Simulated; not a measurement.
Input:

Input:
```yaml
crystal:
  periodic: [false, false, false]
  atoms:
    - {symbol: Te, position_ang: [0.59619749, 1.84942406, -1.37925482]}
    - {symbol: Ge, position_ang: [0.37832704, -0.08772232, 0.33015685]}
    - {symbol: Te, position_ang: [-1.03461515, 0.63409703, 2.36332668]}
    - {symbol: Te, position_ang: [-0.60756413, -2.19110609, -0.82385892]}
    - {symbol: Te, position_ang: [2.67849811, -0.66341580, 1.28066127]}
    - {symbol: H, position_ang: [-1.04197314, 1.86765296, -1.52174766]}
    - {symbol: H, position_ang: [-2.26449749, 1.00053766, 1.33659533]}
    - {symbol: H, position_ang: [-1.89212892, -1.29068891, -1.31456312]}
    - {symbol: H, position_ang: [3.15018581, -1.13172064, -0.22571925]}
basis:
  gaussian:
    orbitals: def2-TZVP
hamiltonian:
  xc: b3lyp
  dispersion: d3bj
relax: {f_tol: 0.002, max_steps: 150}
```

**Question.** Which total energy does the run end on?

**Answer.** -3152.04502 Eh (B3LYP-D3(BJ)/def2-TZVP). The basis has 272 functions.
